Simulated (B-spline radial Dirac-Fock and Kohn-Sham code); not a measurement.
**Electron momentum distribution of Ds: Compton profiles**

System: neutral darmstadtium, 1s2 2s2 2p6 3s2 3p6 3d10 4s2 4p6 4d10 4f14 5s2 5p6 5d10 5f14 6s2 6p6 6d10 (an excited configuration).

These are calculated numbers from a radial finite-basis atomic code; the model is the impulse approximation on relativistic Hartree-Fock (Dirac-Fock) wave functions, averaged over the configuration. pz is in atomic units of momentum; subshell profiles are per electron, for a selection of subshells; open shells are spread over both j values by their weights.

| pz | J total | J 2p3/2 | J 4d5/2 | J 4f5/2 | J 6d5/2 |
| --- | --- | --- | --- | --- | --- |
| 0.8 | 10.30 | 0.0124 | 0.0461 | 0.0344 | 0.295 |
| 1.1 | 9.121 | 0.0124 | 0.0461 | 0.0344 | 0.214 |
| 1.6 | 7.207 | 0.0124 | 0.0461 | 0.0344 | 0.0997 |
| 2.2 | 5.752 | 0.0124 | 0.0461 | 0.0344 | 0.0312 |
| 3.2 | 4.594 | 0.0124 | 0.0458 | 0.0344 | 0.00580 |
| 4.5 | 3.421 | 0.0123 | 0.0446 | 0.0343 | 0.00476 |
| 6.3 | 2.230 | 0.0123 | 0.0398 | 0.0334 | 0.00190 |
| 9 | 1.488 | 0.0123 | 0.0261 | 0.0293 | 0.000442 |
| 13 | 0.9082 | 0.0120 | 0.00841 | 0.0186 | 0.000311 |
| 18 | 0.5127 | 0.0113 | 0.00238 | 0.00782 | 6.60e-05 |
| 25 | 0.2638 | 0.00961 | 0.00205 | 0.00192 | 3.64e-05 |
| 36 | 0.1139 | 0.00634 | 0.000933 | 0.000215 | 1.96e-05 |
| 51 | 0.04656 | 0.00294 | 0.000184 | 1.55e-05 | 4.02e-06 |
| 71 | 0.01905 | 0.000946 | 2.26e-05 | < 1e-6 | < 1e-6 |

Problem. What is the peak value J(0), and which subshell contributes most to it?

Solution. J(0) = 11.35. The 6d5/2 subshell gives the largest part, 19 %.

Mean momentum ⟨p⟩ by subshell (a.u.): 1s1/2 167, 2s1/2 58.9, 2p1/2 75.1, 2p3/2 51.2, 3s1/2 27.7, 3p1/2 32.8, 3p3/2 25.8, 3d3/2 30.9, 3d5/2 29.2, 4s1/2 14.9, 4p1/2 16.8, 4p3/2 14.0, 4d3/2 15.8, 4d5/2 15.2, 4f5/2 16.9, 4f7/2 16.6, 5s1/2 7.96, 5p1/2 8.64, 5p3/2 7.28, 5d3/2 7.66, 5d5/2 7.32, 5f5/2 6.90, 5f7/2 6.73, 6s1/2 3.63, 6p1/2 3.75, 6p3/2 2.90, 6d3/2 2.31, 6d5/2 2.04.
